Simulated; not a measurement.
Reactions of CH8AsBSi, SMILES `[SiH3]CB[AsH2]`.

Isolated molecules relaxed with PBE0-D4/def2-TZVP; ΔE leaves out vibrations. CBS: MP2 limit from def2 TZ/QZ plus the TZ coupled-cluster correction, frozen cores. This one scheme is used for every species. Functionals use def2-TZVPP. For As outer-core shells are correlated without core-valence functions, which leaves a few kJ/mol of doubt a bond. Scalar relativity is left out up to krypton. Each species was taken in one conformer, which may not be the lowest. Close contacts that the SMILES don't draw, and that count in the energies: H···B 1.36 Å in `B[As](C)[SiH3]`.

```
                                                     reaction  HF/CBS(def2) (kJ/mol)  B2PLYP (kJ/mol)  CCSD/CBS(def2) (kJ/mol)  CCSD(T)/CBS(def2) (kJ/mol)
           `[SiH3]CB[AsH2]` + CH₃OH → `CO[AsH2]` + `BC[SiH3]`                     30               40                       51                          52
                  `[SiH3]CB[AsH2]` + H₂ → arsine + `BC[SiH3]`                    -28               -2                        2                           8
    `[SiH3]CB[AsH2]` + `F[SiH3]` → `F[SiH2]BC[SiH3]` + arsine                     45               45                       46                          46
`[SiH3]CB[AsH2]` + `[AlH3]` → `[AlH2][CH2][SiH3]` + `B[AsH2]`                      2                6                        7                           7
  `[SiH3]CB[AsH2]` + `N[SiH3]` → `[SiH3]N[AsH2]` + `BC[SiH3]`                     38               52                       56                          58
                `[SiH3]CB[AsH2]` + H–F → `FBC[SiH3]` + arsine                   -155             -135                     -121                        -117
    `[SiH3]CB[AsH2]` + silanol → `[SiH3]O[AsH2]` + `BC[SiH3]`                     28               46                       55                          57
                `[SiH3]CB[AsH2]` + H₂S → `[SiH3]CBS` + arsine                    -72              -74                      -67                         -68
                `[SiH3]CB[AsH2]` + H₂O → `OBC[SiH3]` + arsine                   -139             -126                     -114                        -112
                          `[SiH3]CB[AsH2]` → `B[As](C)[SiH3]`                     71               11                       14                           4
```

Largest T1 diagnostic: 0.014, for `B[AsH2]`.

Wall-clock times of runs on species here (2 to 13 atoms): PBE0-D4/def2-TZVPP single point (22 runs), 0.05 to 4.9 s each; PBE0-D4/def2-TZVP relaxation (22 runs), 0.15 s to 2.3 min each; CCSD(T)/def2-TZVPP single point (22 runs), 0.1 s to 7.6 min each; PBE0-D4/def2-TZVP vibrational analysis (20 runs), 0.15 s to 3.5 min each. They ran on 2 to 4 threads of various Arm Neoverse and Intel Xeon processors (where recorded). Some hosts were shared with other jobs. The program was a development build.
